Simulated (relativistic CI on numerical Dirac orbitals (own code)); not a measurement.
## Calculated levels, Mt53+

Computed by Dirac-Coulomb-Breit CI, KLI orbitals optimised for each configuration, model QED, unscaled Slater integrals (own radial code, finite nucleus).

Configuration list (outside the closed core [Ar] 3d10): 4s²4p⁶4d¹⁰4f¹⁰, 4s²4p⁶4d⁹4f¹¹, 4s²4p⁶4d⁸4f¹², 4s²4p⁶4d¹⁰4f⁹5s, 4s²4p⁵4d¹⁰4f¹¹, 4s²4p⁶4d¹⁰4f⁸5s², 4s²4p⁴4d¹⁰4f¹², 4s4p⁶4d¹⁰4f¹¹, 4s²4p⁵4d⁹4f¹², 4p⁶4d¹⁰4f¹², 4s4p⁶4d⁹4f¹². Levels of other configurations are missing.

The lowest level is 4s²4p⁶4d¹⁰4f¹⁰ ⁵I8, with 49 % of that term; Hund's rules for 4s²4p⁶4d¹⁰4f¹⁰ give ⁵I with J = 8, in agreement.

```tsv
No.	Configuration	Term	J	E (cm⁻¹)	%	Next component (%)
1	4s²4p⁶4d¹⁰4f¹⁰	⁵I	8	0	49	39 ³K
2	4s²4p⁶4d¹⁰4f¹⁰	³G	5	63443	47	17 ⁵F
3	4s²4p⁶4d¹⁰4f¹⁰	³D	2	72313	29	23 ³P
4	4s²4p⁶4d¹⁰4f¹⁰	³H	6	109962	48	25 ⁵G
5	4s²4p⁶4d¹⁰4f¹⁰	³F	4	125182	50	15 ⁵F
6	4s²4p⁶4d¹⁰4f¹⁰	³F	4	132607	38	25 ¹G
7	4s²4p⁶4d¹⁰4f¹⁰	¹D	2	185722	28	23 ³P
8	4s²4p⁶4d¹⁰4f¹⁰	⁵I	7	257722	72	24 ³K
9	4s²4p⁶4d¹⁰4f¹⁰	³P	0	283849	55	26 ¹S
10	4s²4p⁶4d¹⁰4f¹⁰	⁵I	8	291317	39	24 ¹L
11	4s²4p⁶4d¹⁰4f¹⁰	⁵F	5	318115	37	25 ³H
12	4s²4p⁶4d¹⁰4f¹⁰	³G	4	320306	39	26 ⁵F
13	4s²4p⁶4d¹⁰4f¹⁰	⁵G	6	326690	39	33 ³H
14	4s²4p⁶4d¹⁰4f¹⁰	⁵F	3	332651	39	32 ³D
15	4s²4p⁶4d¹⁰4f¹⁰	³D	1	332851	54	25 ⁵F
16	4s²4p⁶4d¹⁰4f¹⁰	³L	9	332901	79	21 ³M
17	4s²4p⁶4d¹⁰4f¹⁰	⁵S	2	335268	36	29 ³F
18	4s²4p⁶4d¹⁰4f¹⁰	⁵G	5	356412	48	22 ⁵F
19	4s²4p⁶4d¹⁰4f¹⁰	³I	7	357720	51	18 ³K
20	4s²4p⁶4d¹⁰4f¹⁰	³M	10	364918	81	19 ¹N
21	4s²4p⁶4d¹⁰4f¹⁰	⁵D	4	370329	30	22 ¹G
22	4s²4p⁶4d¹⁰4f¹⁰	³F	3	370717	45	27 ⁵G
23	4s²4p⁶4d¹⁰4f¹⁰	¹I	6	387668	33	30 ³H
24	4s²4p⁶4d¹⁰4f¹⁰	³G	5	393567	31	25 ³H
25	4s²4p⁶4d¹⁰4f¹⁰	⁵D	3	403715	41	35 ³F
26	4s²4p⁶4d¹⁰4f¹⁰	³H	4	405573	35	30 ¹G
27	4s²4p⁶4d¹⁰4f¹⁰	³H	6	406149	27	24 ³I
28	4s²4p⁶4d¹⁰4f¹⁰	¹D	2	407225	34	19 ³F
29	4s²4p⁶4d¹⁰4f¹⁰	³K	8	419614	40	40 ¹L
30	4s²4p⁶4d¹⁰4f¹⁰	¹K	7	440282	34	32 ³K
```

Energies count from the lowest computed level.

The mean weight of the leading LS term, summed over parents, in these 30 levels is 44 %, and that of the leading jj configuration (from the same eigenvectors) 97 %, so jj coupling describes them better and the LS labels are nominal.

At this charge energies of transitions that change n are usually good to better than 1 %, and those within a shell (Δn = 0) to a few per cent.

LS names give the leading component of a level, which can be under half, so a name can repeat, a term be missing and a line seem to break the LS rules.

Run time: the run behind this took 2.1 s (wall time) on one thread (processor not recorded).
